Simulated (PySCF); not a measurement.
**Ionisation energy of Rf(59+) by level of theory**

Rf(59+) [Kr] 4d9 (2D) → Rf(60+) [Kr] 4d8 (3F), as a difference of total energies. All numbers are calculated (PySCF 2.14, the spin-free X2C one-electron Hamiltonian (Gaussian nucleus), in an uncontracted even-tempered set (18 s from 8.9 bohr⁻², ratio 2.5; 14 p from 12 bohr⁻², ratio 2.5; 8 d from 12 bohr⁻², ratio 2.5; 4 f from 55 bohr⁻², ratio 2.7; 3 g from 83 bohr⁻², ratio 2.7)). Correlated levels: outer shells: [Ar] 3d10 frozen; virtual orbitals above 40 to 60 times the deepest correlated orbital energy dropped. The calculations carry no spin-orbit coupling.

```json
{"method": "UHF", "ionisation energy (eV)": "3981.0"}
{"method": "LDA", "ionisation energy (eV)": "3982.6"}
{"method": "PBE", "ionisation energy (eV)": "3982.3"}
{"method": "PBE0", "ionisation energy (eV)": "3982.6"}
{"method": "r2SCAN", "ionisation energy (eV)": "3982.2"}
{"method": "MP2 (outer shells)", "ionisation energy (eV)": "3981.6"}
{"method": "SCS-MP2 (outer shells)", "ionisation energy (eV)": "3981.5"}
```

Spin-orbit coupling is strong in these open shells (close to jj coupling). The scalar numbers leave it out and a first-order estimate fails, so it can dominate the gap to the real levels.

Breit and QED terms and the two-electron picture change are absent.

For comparison: 3938 ± 7 eV (theoretical estimate listed by NIST; NIST Atomic Spectra Database, ionization energies).
